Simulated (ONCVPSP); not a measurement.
# Pseudopotential generation for B (Z = 5): ONCV, PBE, scalar-relativistic.

* Element: B
* Generator: ONCVPSP 4.0.1
* Type: optimised norm-conserving Vanderbilt (ONCV)
* Functional: PBE
* Relativity: scalar-relativistic
* Frozen core: [He]
* Valence charge: 3
* Reference configuration: 2s2 2p0.5 (charge +0.5)
* Partial waves: 2s: rc 1.50 bohr, ncon 4, nbas 8, qcut 4.3 1/bohr, 2 projectors, debl 2 Ha; 2p: rc 3.55 bohr, ncon 4, nbas 6, qcut 4.7 1/bohr, 2 projectors, debl 0.5 Ha; d scattering state at 0.04 Ha: rc 3.80 bohr, ncon 4, nbas 9, qcut 2.3 1/bohr, 2 projectors, debl 2.9 Ha
* Local potential: polynomial inside 0.95 bohr (lpopt 4, dvloc0 0 Ha)
* Core correction: Teter function fitted to the true core (icmod 2), fcfact 0.7

All-electron outer shells of the reference configuration (PBE, scalar-relativistic, ld1.x):

```json
{"shell": "1s", "level (eV)": "-186.43", "outermost node (bohr)": "–", "outermost maximum (bohr)": "0.21"}
{"shell": "2s", "level (eV)": "-14.13", "outermost node (bohr)": "0.46", "outermost maximum (bohr)": "1.48"}
{"shell": "2p", "level (eV)": "-8.09", "outermost node (bohr)": "–", "outermost maximum (bohr)": "1.48"}
```

Q: Does this generation succeed?

A: No. ONCVPSP 4.0.1 stopped with "test_data: must have ncon+3 <= nbas <= ncon+5, l= 1": the input breaks a rule of the program on the basis size: nbas must lie between ncon + 3 and ncon + 5.

Run time: the ONCVPSP run behind this lasted 0.02 s of wall time on one thread (processor not recorded).
